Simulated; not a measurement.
Redistribution: C3H7Cl + C2H3I → C3H7I + C2H3Cl

Species: C3H7Cl (2-chloropropane) `CC(C)Cl`, singlet; C2H3I `C=CI`, singlet; C3H7I (2-iodopropane) `CC(C)I`, singlet; C2H3Cl `C=CCl`, singlet. The partners trade Cl for I; both sit on C, so the bond types are kept.

Shapes, held fixed at every level: PBE0-D4/def2-TZVP. Programs: an electronic-structure code. The zero-point and thermal change to 298 K, harmonic and unscaled (PBE0-D4/def2-TZVP), is +0.2 kJ/mol.

| level | kind | ΔH(298 K) (kJ/mol) | less CCSD(T)/def2-TZVPP |
| --- | --- | --- | --- |
| HF/def2-SVP | Hartree–Fock | +2.1 | +3.3 |
| SPW92/def2-TZVPP | LDA | -4.7 | -3.5 |
| PBE0-D4/def2-TZVPP | global hybrid | -2.9 | -1.7 |
| r2SCAN0-D4/def2-TZVPP | global hybrid | -2.1 | -0.9 |
| MP2/def2-TZVPP | perturbation theory | -3.1 | -1.9 |
| CCSD(T)/def2-SVP | coupled cluster or CI | -2.1 | -0.9 |
| CCSD/def2-TZVPP | coupled cluster or CI | -0.4 | +0.8 |
| CCSD(T)/def2-TZVPP | coupled cluster or CI | -1.2 | 0.0 |

The highest level, CCSD(T)/def2-TZVPP, gives ΔH(298 K) = -1.2 kJ/mol; the levels span -4.7 to +2.1. That is about zero within the method's error. They disagree on the sign: 1 of 8 are positive. The column of differences is taken from that level and isn't an error. No measured value is set beside it here. For atoms past krypton def2 sets carry core potentials with scalar relativity. Outer-core shells of I are correlated in most correlated rows, in sets that cover them unevenly.

Cost: 24 timed runs behind this (inputs of 6 to 11 atoms) took 0.3 s to 6.8 min of wall time each (median 3.9 s), on 2 to 4 threads of various Arm Neoverse and Intel Xeon processors. For example: PBE0-D4/def2-TZVPP single point (4 runs), 0.6 to 4.1 s each; CCSD(T)/def2-TZVPP single point (4 runs), 4.2 s to 6.8 min each. The times give a sense of scale, and aren't a controlled comparison. The hosts were shared, so the times are rough. The program was a development build.
